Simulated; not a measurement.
# Molecular dynamics of C3H9BO3

Input:

```yaml
crystal:
  periodic: [false, false, false]
  atoms:
    - { symbol: C, position_ang: [1.010122, -1.085969, 1.940876] }
    - { symbol: B, position_ang: [1.648988, -0.2759, 0.774246] }
    - { symbol: C, position_ang: [0.885161, 0.367087, -0.389309] }
    - { symbol: O, position_ang: [-0.509738, -0.277135, -0.324168] }
    - { symbol: C, position_ang: [-1.340343, 0.245819, -1.304843] }
    - { symbol: O, position_ang: [-1.273969, 1.695743, -1.104637] }
    - { symbol: O, position_ang: [-2.613162, -0.217599, -1.221747] }
    - { symbol: H, position_ang: [0.881805, -0.507235, 2.857639] }
    - { symbol: H, position_ang: [1.748544, -1.95132, 2.164481] }
    - { symbol: H, position_ang: [-0.008451, -1.508253, 1.689011] }
    - { symbol: H, position_ang: [2.805369, 0.085307, 0.709641] }
    - { symbol: H, position_ang: [0.786194, 1.494738, -0.296663] }
    - { symbol: H, position_ang: [1.450018, 0.121138, -1.362971] }
    - { symbol: H, position_ang: [-0.899657, -0.01838, -2.374659] }
    - { symbol: H, position_ang: [-2.027962, 2.028989, -1.608309] }
    - { symbol: H, position_ang: [-2.956831, 0.02119, -0.255737] }
basis:
  gaussian: { orbitals: "6-31G" }
hamiltonian:
  xc: pbe
  dispersion: d4
md:
  timestep: 0.5
  n_steps: 100
  ensemble: nvt_nose_hoover
  temperature: 500.0
  initial_velocities: maxwell_boltzmann
  seed: 288250
  nose_hoover: { tau: 100.0, chain_length: 1 }
scf:
  lower_state_search: "off"
```

Command:

```bash
$ dft run input.yaml --threads 1 --pin off --max-ram 2048MiB --backend cpu --events-out ev --progress --plain --runs-dir out
```

It goes on from the last frame of an earlier run, with new velocities.

Output, in part (step lines, the closing report, with atoms numbered from 0):

```
md step     0: t =     0.00 fs  T =   500.0 K  F+E_penalty+E_count = -10058.96451869 eV  E_kin = 0.904820 eV  conserved = -10058.05969870 eV  (16 SCF iters)
[... lines left out ...]
Total energy: -10058.94913574 eV, -369.6595625379 hartree
Atom 0 at     1.186816    -1.271174     2.020026 Å, force    -0.482247     0.816414     0.745548 eV/Å
Atom 1 at     1.630711    -0.243771     0.949927 Å, force    -1.231314    -0.308290    -1.554678 eV/Å
Atom 2 at     0.776971     0.360534    -0.322118 Å, force     3.059247    -0.618006     1.256299 eV/Å
Atom 3 at    -0.469942    -0.227365    -0.472733 Å, force    -2.132034    -1.329487     0.793777 eV/Å
Atom 4 at    -1.366920     0.323918    -1.402729 Å, force    -0.737825    -0.242591    -0.113072 eV/Å
Atom 5 at    -1.330381     1.730839    -1.269304 Å, force    -0.485919     1.950358    -1.190957 eV/Å
Atom 6 at    -2.671531    -0.180006    -1.097702 Å, force     0.204525    -0.874859     1.723396 eV/Å
Atom 7 at     0.821800    -0.626861     2.883220 Å, force    -0.023194    -0.483168    -0.410357 eV/Å
Atom 8 at     2.037741    -1.797202     2.410799 Å, force     0.989162    -0.359256     0.473222 eV/Å
Atom 9 at     0.461279    -2.043911     1.811969 Å, force    -0.984776    -0.042068    -0.379130 eV/Å
Atom 10 at     2.785700    -0.053610     1.020179 Å, force     0.884275     0.942477    -0.210961 eV/Å
Atom 11 at     0.691368     1.435634    -0.310186 Å, force     0.145033     1.026724     0.118627 eV/Å
Atom 12 at     1.414959     0.111883    -1.206004 Å, force     0.187341     0.110867    -0.071385 eV/Å
Atom 13 at    -1.085728     0.012799    -2.415685 Å, force    -0.270270    -0.122044    -0.498800 eV/Å
Atom 14 at    -1.791155     2.214379    -2.060745 Å, force     0.763534    -1.084806     1.418778 eV/Å
Atom 15 at    -2.670349    -0.420854    -0.069752 Å, force     0.114461     0.617734    -2.100308 eV/Å
Dipole moment:     0.162987     0.165264    -0.053519 e Å
```

The steps, from the saved trajectory:

```
time (fs)  T (K)  potential energy less start (eV)  conserved less start (meV/atom)
      0.0    500                             0.000                             0.00
      1.5    523                            -0.043                            -0.08
      3.0    446                             0.102                             0.26
      4.5    538                            -0.071                            -0.07
      6.0    566                            -0.119                             0.00
      7.5    502                            -0.002                             0.08
      9.0    453                             0.087                             0.13
     10.5    468                             0.059                             0.12
     12.0    514                            -0.026                            -0.03
     13.5    445                             0.099                             0.00
     15.0    369                             0.240                             0.22
     16.5    445                             0.097                            -0.12
     18.0    409                             0.166                             0.08
     19.5    362                             0.251                             0.12
     21.0    380                             0.220                             0.18
     22.5    490                             0.020                             0.01
     24.0    512                            -0.022                            -0.14
     25.5    378                             0.227                             0.27
     27.0    425                             0.138                            -0.04
     28.5    423                             0.142                            -0.06
     30.0    292                             0.383                             0.20
     31.5    281                             0.404                             0.22
     33.0    421                             0.148                             0.07
     34.5    534                            -0.057                            -0.07
     36.0    502                             0.005                             0.11
     37.5    534                            -0.052                             0.12
     39.0    610                            -0.193                            -0.17
     40.5    476                             0.055                             0.15
     42.0    390                             0.212                             0.17
     43.5    413                             0.171                             0.09
     45.0    466                             0.075                             0.04
     46.5    471                             0.065                            -0.09
     48.0    378                             0.240                             0.26
     49.5    461                             0.086                             0.00
```

The run went to its last step. The conserved energy stayed within 0.27 meV per atom of its start (net change -0.08 meV per atom), so the integration is sound. The mean temperature of the second half is 12 % below the set value. A run of 0.05 ps of so small a system gives no equilibrium averages. Limits of this set-up: no polarisation functions.

The same pairs are bonded in the first frame and the last. Pairs count as bonded within 1.25 times the sum of covalent radii (0.12 Å more for H–H).

Last frame:

```xyz
16
Properties=species:S:1:pos:R:3
C 1.187 -1.271 2.020
B 1.631 -0.244 0.950
C 0.777 0.360 -0.322
O -0.470 -0.227 -0.473
C -1.367 0.324 -1.403
O -1.330 1.731 -1.269
O -2.671 -0.180 -1.098
H 0.822 -0.627 2.883
H 2.038 -1.797 2.411
H 0.461 -2.044 1.812
H 2.786 -0.054 1.020
H 0.691 1.436 -0.310
H 1.415 0.112 -1.206
H -1.086 0.013 -2.416
H -1.791 2.214 -2.061
H -2.670 -0.421 -0.070
```

Time of the run: 5.4 min on 1 thread of Arm Neoverse V2 (shared host), peak memory 0.14 GiB.
